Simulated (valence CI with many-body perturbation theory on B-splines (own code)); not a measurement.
**E1 transitions of Md96+**

Calculated by valence CI with perturbative core correlation (CI+MBPT): three valence electrons over a frozen Dirac-Fock core [He], a basis of 11 s, 11 p, 9 d, 7 f, 5 g, 2 h, 1 i functions for each j, with the one-electron correlation potential Σ1, the two-electron term Σ2, the three-electron term Σ3, Breit, model QED; selected CI, second order for the rest (own B-spline code, finite nucleus).

The last digits are not significant, and no measured levels were compared; by estimate large intervals hold to a few tenths of a per cent, small ones and those within an open d or f shell to about a per cent.

Lines 1 to 50 of 204 in falling wavelength, among levels below 32180 eV, chosen from the strongest by gf and those to the six lowest levels. Wavelengths and rates use the calculated energies. Electric multipoles are in the length gauge, E1 and E2 with the static RPA response of the core. Weak lines are less certain than strong ones. Lines between different terms over intervals too small for the method are left out, as are lines whose strength nearly cancels. The highest levels of a list are the least certain.

Levels are named by their leading jj configuration (3d3/2^4 stands for four electrons in 3d with j = 3/2), which in mixed levels can hold well under half, so a name can repeat and another be missing. Letters in brackets count levels of one name in rising energy.

| λ vac (nm) | Upper | Lower | A (s⁻¹) | S (a.u.) |
| --- | --- | --- | --- | --- |
| 6.163 | (2s^2 4f5/2) J=5/2 | (2s^2 4d3/2) J=3/2 | 8.83e+10 | 6.12e-02 |
| 5.623 | (2s^2 4d5/2) J=5/2 | (2s^2 4p3/2) J=3/2 | 1.94e+11 | 1.02e-01 |
| 3.302 | (2s 2p1/2 2p3/2) J=5/2 | (2s^2 2p3/2) J=3/2 | 1.53e+10 | 1.63e-03 |
| 2.558 | (2p1/2^2 2p3/2) J=3/2 | (2s 2p1/2 2p3/2) J=3/2 [b] | 3.57e+10 | 1.18e-03 |
| 2.398 | (2s 2p1/2 3d5/2) J=7/2 | (2s 2p1/2 3p3/2) J=5/2 | 5.64e+11 | 3.07e-02 |
| 2.396 | (2s 2p1/2 3d5/2) J=5/2 [a] | (2s 2p1/2 3p3/2) J=3/2 [a] | 5.81e+11 | 2.37e-02 |
| 2.373 | (2s 2p1/2 3d5/2) J=5/2 [b] | (2s 2p1/2 3p3/2) J=3/2 [b] | 5.12e+11 | 2.03e-02 |
| 2.358 | (2s^2 3d5/2) J=5/2 | (2s^2 3p3/2) J=3/2 | 6.37e+11 | 2.48e-02 |
| 2.036 | (2p1/2^2 2p3/2) J=3/2 | (2s 2p1/2 2p3/2) J=5/2 | 1.50e+11 | 2.49e-03 |
| 1.516 | (2s 2p1/2 4d3/2) J=3/2 [b] | (2s 2p1/2 4p1/2) J=1/2 [b] | 2.50e+12 | 1.72e-02 |
| 1.506 | (2s 2p1/2 4d3/2) J=1/2 | (2s 2p1/2 4p1/2) J=1/2 [b] | 6.54e+12 | 2.20e-02 |
| 1.505 | (2s 2p3/2 3d3/2) J=3/2 | (2s 2p1/2 4p1/2) J=1/2 [b] | 1.95e+12 | 1.31e-02 |
| 1.489 | (2s^2 4d3/2) J=3/2 | (2s^2 4p1/2) J=1/2 | 8.29e+12 | 5.40e-02 |
| 1.485 | (2s 2p1/2 4d3/2) J=3/2 [a] | (2s 2p1/2 4p1/2) J=1/2 [a] | 8.17e+12 | 5.28e-02 |
| 1.484 | (2s 2p1/2 4d3/2) J=5/2 | (2s 2p1/2 4p1/2) J=3/2 | 8.17e+12 | 7.90e-02 |
| 1.476 | (2s 2p1/2 4d3/2) J=3/2 [b] | (2s 2p1/2 4p1/2) J=3/2 | 2.15e+12 | 1.36e-02 |
| 1.464 | (2s 2p1/2 4p3/2) J=3/2 [b] | (2s 2p1/2 4s) J=1/2 [b] | 5.53e+12 | 3.43e-02 |
| 1.462 | (2s 2p1/2 4p3/2) J=1/2 | (2s 2p1/2 4s) J=1/2 [b] | 8.75e+12 | 2.70e-02 |
| 1.446 | (2s 2p1/2 4p3/2) J=3/2 [a] | (2s 2p1/2 4s) J=1/2 [a] | 1.00e+13 | 5.99e-02 |
| 1.445 | (2s^2 4p3/2) J=3/2 | (2s^2 4s) J=1/2 | 1.04e+13 | 6.18e-02 |
| 1.442 | (2s 2p1/2 4p3/2) J=5/2 | (2s 2p1/2 4s) J=3/2 | 1.02e+13 | 9.08e-02 |
| 1.440 | (2s 2p1/2 4p3/2) J=3/2 [b] | (2s 2p1/2 4s) J=3/2 | 4.66e+12 | 2.75e-02 |
| 0.6331 | (2s 2p1/2 3d3/2) J=3/2 [b] | (2s 2p1/2 3p1/2) J=1/2 [b] | 1.45e+13 | 7.28e-03 |
| 0.6313 | (2s 2p1/2 3d3/2) J=1/2 | (2s 2p1/2 3p1/2) J=1/2 [b] | 2.01e+13 | 5.00e-03 |
| 0.6189 | (2s 2p3/2 3d3/2) J=5/2 | (2s 2p3/2 3p1/2) J=3/2 [a] | 1.23e+13 | 8.61e-03 |
| 0.6176 | (2s 2p3/2 3d3/2) J=5/2 | (2s 2p3/2 3p1/2) J=5/2 | 1.41e+13 | 9.85e-03 |
| 0.6157 | (2s^2 3d3/2) J=3/2 | (2s^2 3p1/2) J=1/2 | 2.63e+13 | 1.21e-02 |
| 0.6150 | (2p1/2^2 3d3/2) J=3/2 | (2p1/2^2 3p1/2) J=1/2 | 2.73e+13 | 1.25e-02 |
| 0.6148 | (2s 2p3/2 3d3/2) J=7/2 | (2s 2p3/2 3p1/2) J=5/2 | 2.67e+13 | 2.45e-02 |
| 0.6147 | (2s 2p3/2 3d3/2) J=3/2 | (2s 2p3/2 3p1/2) J=3/2 [a] | 1.25e+13 | 5.72e-03 |
| 0.6125 | (2s 2p1/2 3d3/2) J=3/2 [a] | (2s 2p1/2 3p1/2) J=1/2 [a] | 2.61e+13 | 1.18e-02 |
| 0.6116 | (2s 2p3/2 3d3/2) J=1/2 | (2s 2p3/2 3p1/2) J=3/2 [a] | 2.67e+13 | 6.03e-03 |
| 0.6111 | (2s 2p1/2 3d3/2) J=5/2 | (2s 2p1/2 3p1/2) J=3/2 | 2.74e+13 | 1.85e-02 |
| 0.6101 | (2s 2p1/2 3p3/2) J=3/2 [b] | (2s 2p1/2 3s) J=1/2 [b] | 2.08e+13 | 9.34e-03 |
| 0.6096 | (2s 2p3/2 3p3/2) J=3/2 | (2s 2p3/2 3s) J=3/2 [a] | 3.08e+13 | 1.38e-02 |
| 0.6088 | (2s 2p1/2 3p3/2) J=1/2 | (2s 2p1/2 3s) J=1/2 [b] | 3.15e+13 | 7.02e-03 |
| 0.6060 | (2s 2p3/2 3p3/2) J=5/2 [b] | (2s 2p3/2 3s) J=3/2 [b] | 3.71e+13 | 2.44e-02 |
| 0.6050 | (2s 2p1/2 3d3/2) J=3/2 [b] | (2s 2p1/2 3p1/2) J=3/2 | 1.20e+13 | 5.26e-03 |
| 0.6034 | (2p1/2^2 3p3/2) J=3/2 | (2p1/2^2 3s) J=1/2 | 3.48e+13 | 1.51e-02 |
| 0.6012 | (2s 2p3/2 3p3/2) J=7/2 | (2s 2p3/2 3s) J=5/2 | 4.14e+13 | 3.55e-02 |
| 0.6011 | (2s 2p3/2 3p3/2) J=5/2 [a] | (2s 2p3/2 3s) J=3/2 [a] | 1.72e+13 | 1.11e-02 |
| 0.5984 | (2s 2p3/2 3p3/2) J=1/2 | (2s 2p3/2 3s) J=3/2 [a] | 3.45e+13 | 7.29e-03 |
| 0.5963 | (2s 2p1/2 3p3/2) J=3/2 [a] | (2s 2p1/2 3s) J=1/2 [a] | 3.88e+13 | 1.62e-02 |
| 0.5958 | (2s^2 3p3/2) J=3/2 | (2s^2 3s) J=1/2 | 4.26e+13 | 1.78e-02 |
| 0.5956 | (2s 2p1/2 3p3/2) J=5/2 | (2s 2p1/2 3s) J=3/2 | 4.23e+13 | 2.65e-02 |
| 0.5927 | (2s 2p1/2 3p3/2) J=3/2 [b] | (2s 2p1/2 3s) J=3/2 | 1.94e+13 | 7.99e-03 |
| 0.5877 | (2s 2p3/2 3p3/2) J=5/2 [a] | (2s 2p3/2 3s) J=5/2 | 2.35e+13 | 1.41e-02 |
| 0.2168 | (2s 2p1/2 4p1/2) J=3/2 | (2s 2p1/2 3d3/2) J=5/2 | 9.07e+13 | 1.83e-03 |
| 0.2162 | (2s 2p1/2 4s) J=1/2 [a] | (2s 2p1/2 3p3/2) J=3/2 [a] | 3.29e+14 | 3.28e-03 |
| 0.2161 | (2p1/2^2 4s) J=1/2 | (2p1/2^2 3p3/2) J=3/2 | 2.81e+14 | 2.80e-03 |

The calculation behind this took 2.4 min of wall time on one thread of Intel Xeon Platinum 8259CL (Skylake/Cascade Lake). The host was shared with other jobs, which can slow a run.
